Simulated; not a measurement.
Start from `[CH3][Ga]([SH])[CH2]F` and change one atom or group to get `[CH3][Ga]([SH])[Br]`.

PBE0-D4/def2-TZVP geometries, multiplicity 1. Each molecule was computed in one conformer, which needn't be the lowest.

Scalar relativity is left out up to krypton.

```
                             property  `[CH3][Ga]([SH])[CH2]F`
  HOMO energy (B3LYP/def2-TZVPP) / eV                    -7.33
  LUMO energy (B3LYP/def2-TZVPP) / eV                    -1.14
    LUMO energy (PBE/def2-TZVPP) / eV                    -1.65
    HOMO energy (PBE/def2-TZVPP) / eV                    -6.38
HOMO energy (ωB97M-V/def2-TZVPP) / eV                    -9.79
LUMO energy (ωB97M-V/def2-TZVPP) / eV                     0.81
```

Q: Give the same properties after the change, and the shifts. (Estimate.)

A: The calculation gave: 
```csv
property,`[CH3][Ga]([SH])[Br]`,shift
HOMO energy (B3LYP/def2-TZVPP) / eV,-7.54,-0.21
LUMO energy (B3LYP/def2-TZVPP) / eV,-1.28,-0.14
LUMO energy (PBE/def2-TZVPP) / eV,-1.81,-0.16
HOMO energy (PBE/def2-TZVPP) / eV,-6.59,-0.21
HOMO energy (ωB97M-V/def2-TZVPP) / eV,-9.98,-0.19
LUMO energy (ωB97M-V/def2-TZVPP) / eV,0.67,-0.14
```

B3LYP here is the variant with VWN-RPA as its local correlation; programs differ in this.

Spin–orbit coupling is left out; it splits and shifts lone-pair levels of the heavy atoms by tenths of an eV.

Positive LUMOs are unbound, so they and the gaps depend on the basis.

Wall times of runs on species here (8 to 11 atoms): PBE0-D4/def2-TZVPP single point (2 runs), 2.6 to 3.7 s each; B97M-V/def2-TZVPP single point, 6 s; wB97M-V/def2-TZVPP single point (2 runs), 8.5 to 14 s each; PBE0-D4/def2-TZVP relaxation (2 runs), 32 to 86 s each; PBE0-D4/def2-TZVP vibrational analysis, 1.8 min. They ran on 4 threads of Arm Neoverse V2 or Intel Xeon Platinum 8375C. The hosts were shared, and the program was a development build.
